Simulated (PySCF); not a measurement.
Dipole response of Np⁶²⁺ (neptunium, charge +62)

[Ar] 3d10 4s2 4p1, 2P determinant. All numbers are calculated (PySCF 2.14, scalar relativity by spin-free X2C-1e, in an uncontracted even-tempered set (18 s from 9.5 bohr⁻², ratio 2.5; 14 p from 12 bohr⁻², ratio 2.5; 7 d from 22 bohr⁻², ratio 2.5; 4 f from 58 bohr⁻², ratio 2.7; 4 g from 87 bohr⁻², ratio 2.7)). Coupled (time-dependent) response in atomic units; α is the mean over directions.

```csv
method,mean α (bohr³),"α xx, yy, zz",C₆ (like pair),S(−4)
UHF,0.008233,"0.009076, 0.006548, 0.009076",0.0009403,3.236e-05
PBE0,0.008076,"0.008879, 0.006470, 0.008879",0.0009165,3.113e-05
```

S(−4) is the Cauchy moment in α(ω) = α(0) + S(−4) ω² + …

Spin-orbit coupling is absent.

α(iu) at PBE0:

```csv
u (hartree),α(iu) (bohr³)
0,0.008076
2.00,0.007954
4.00,0.007610
8.00,0.006510
12.0,0.005295
16.0,0.004258
20.0,0.003459
30.0,0.002249
40.0,0.001648
60.0,0.001101
100,0.0006956
```

A single London oscillator, α(iu) = α/(1 + u²/ω²), gives C₆ = (3/4) ω α². Matching the computed C₆ needs ω = 4 × 0.0009165 / (3 × 0.008076²) = 18.7 hartree.

For an ion, C₆ is the dispersion term alone; charge-induced terms of lower order in 1/R come first.

The components differ because the open shell of this determinant is not spherical; for a pure term their mean is the scalar polarisability.

Spin-orbit coupling, absent here, splits the open shell strongly.
